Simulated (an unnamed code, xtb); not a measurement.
Zero-point energy: GFN2-xTB against PBE0 for 6 period-2 species (kcal/mol; each level at its own relaxed geometries; xtb for GFN2-xTB; the unnamed code for the rest; where no basis is named, def2-TZVP; DFT functionals carry a dispersion term only where D3 is named).

```tsv
species	quantity	GFN2-xTB
[B3H4O3]+ (SMILES B1OB[OH+]BO1), singlet	harmonic zero-point energy	39.24
boroxine (SMILES B1OBOBO1), singlet	harmonic zero-point energy	32.55
B(Me)3 (SMILES CB(C)C), singlet	harmonic zero-point energy	70.55
BH3(HNMe2), singlet	harmonic zero-point energy	77.79
boric acid (SMILES OB(O)O), singlet	harmonic zero-point energy	28.99
[B2F3]+, singlet	harmonic zero-point energy	9.15
```

Task: Predict the sign and size of the difference between GFN2-xTB and PBE0 for these rows.

Result: Over these rows GFN2-xTB lies above PBE0 in 0 and below it in 6. Mean signed difference -1.58 kcal/mol (median -1.94), mean absolute 1.58 kcal/mol. Range: -2.61 ([B3H4O3]+ (SMILES B1OB[OH+]BO1), singlet) to -0.12 (B(Me)3 (SMILES CB(C)C), singlet); the mean absolute value is 3.5 % of the mean PBE0 value.

| species | quantity | GFN2-xTB | PBE | PBE0 | GFN2-xTB − PBE0 |
|---|---|---|---|---|---|
| [B3H4O3]+ (SMILES B1OB[OH+]BO1), singlet | harmonic zero-point energy | 39.24 | 40.44 | 41.85 | -2.61 |
| boroxine (SMILES B1OBOBO1), singlet | harmonic zero-point energy | 32.55 | 33.40 | 34.53 | -1.98 |
| B(Me)3 (SMILES CB(C)C), singlet | harmonic zero-point energy | 70.55 | 68.67 | 70.67 | -0.12 |
| BH3(HNMe2), singlet | harmonic zero-point energy | 77.79 | 77.29 | 79.70 | -1.91 |
| boric acid (SMILES OB(O)O), singlet | harmonic zero-point energy | 28.99 | 29.77 | 30.96 | -1.97 |
| [B2F3]+, singlet | harmonic zero-point energy | 9.15 | 9.63 | 10.05 | -0.90 |

PBE0 is itself an approximate functional, so these are differences between two approximations. How the rows were picked: each rests on the lowest structure that PBE0 found for a species, here main-group singlets alone, and only if it has the bonds drawn (isomer and cluster sets apart). 7 such values of this class stand on points that pass the checks (modes over 15 cm⁻¹, clear bonding, no singlet with degenerate open orbitals and, where defined, T1 under 0.022 for singlets or 0.03 for open shells and <S²> within 0.1 of the pure value); species with a large T1 in CCSD(T) are not taken. For 6 of them GFN2-xTB reaches like points (same bonds, angles within 12°, torsions within 30°, angle sums at three-coordinate atoms within 8°) that pass too; the other 1 are left out, so the spread may be understated. All of them are shown. Differences are taken before rounding.
